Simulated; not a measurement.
Cn, 112 electrons, occupied as [Rn] 5f14 6d10 7s2 (a chosen configuration; the ground configuration is not known). Calculated with a radial shooting solver on a logarithmic mesh with Libxc functionals: Dirac Kohn-Sham, B86b exchange with PBE correlation, spin-unpolarised, spherical densities, finite nucleus; Fermi nuclear charge, rms radius 6.07 fm (estimated from 0.836 A^(1/3) + 0.57 fm).

Normalised radial functions P(r) = r R(r) (large component), r in bohr:

```
   r/bohr * 6p3/2, o 7s1/2, + 6d5/2 (the largest magnitude, 1.08, reaches the edge; | marks zero, & curves that meet)
 0.001328                             &o
 0.001546                             & o
 0.001814                             & o
 0.002112                             & o
 0.002478                             & o
 0.002885                             & o
 0.003386                             +*o
 0.003941                             +*o
 0.004588                             +*o
 0.005385                             +&
 0.006268                             +o*
 0.007356                             +o*
 0.008564                             & *
  0.01005                             &  *
   0.0117                             &   *
  0.01362                            o+   *
  0.01598                           o |+   *
  0.01861                           o |+   *
  0.02184                           o |+    *
  0.02542                           o | +   *
  0.02983                           o | +  *
  0.03473                           o |  +*
  0.04043                            o|  &
  0.04744                             &   +
  0.05523                           * | o  +
  0.06481                        *    |  o +
  0.07546                      *      |  o +
  0.08855                     *       |  o+
   0.1031                      *      | &
     0.12                          *  &
   0.1408                          &  |*
   0.1639                        +o   |     *
   0.1924                      +  o   |         *
    0.224                      +    o |         *
   0.2628                         +   |o    *
    0.306                            *+   o
   0.3562                    *        |    +o
    0.418               *             |    o   +
   0.4866               *             | o       +
   0.5711                     *   o   |       +
   0.6648                     o       |  *+
   0.7802                    o     +  |             *
   0.9083                   +  o      |                      *
    1.057             +             o |                          *
    1.241         +                   |    o                    *
    1.445        +                    |           o         *
    1.695         +                   |               &
    1.973            +                |         *       o
    2.316               +             |     *           o
    2.696                  +          |  *            o
    3.139                     +       |*           o
    3.683                        +    *        o
    4.288                          +  *     o
    5.032                           + *  o
    5.858                            +* o
    6.874                             &o
    8.003                             &
```

6p3/2: eigenvalue -52.486 eV, 4 radial nodes at r = 0.0486, 0.135, 0.300, 0.642 bohr, <r> = 1.23 bohr, 90 % of the charge inside 1.76 bohr. 7s1/2: eigenvalue -9.342 eV, 6 radial nodes at r = 0.0101, 0.0447, 0.117, 0.252, 0.511, 1.10 bohr, <r> = 2.46 bohr, 90 % of the charge inside 3.63 bohr. 6d5/2: eigenvalue -6.995 eV, 3 radial nodes at r = 0.121, 0.308, 0.724 bohr, <r> = 1.83 bohr, 90 % of the charge inside 2.82 bohr.

Time and hardware: the run behind this took 0.28 s of wall time on one thread (processor not recorded).
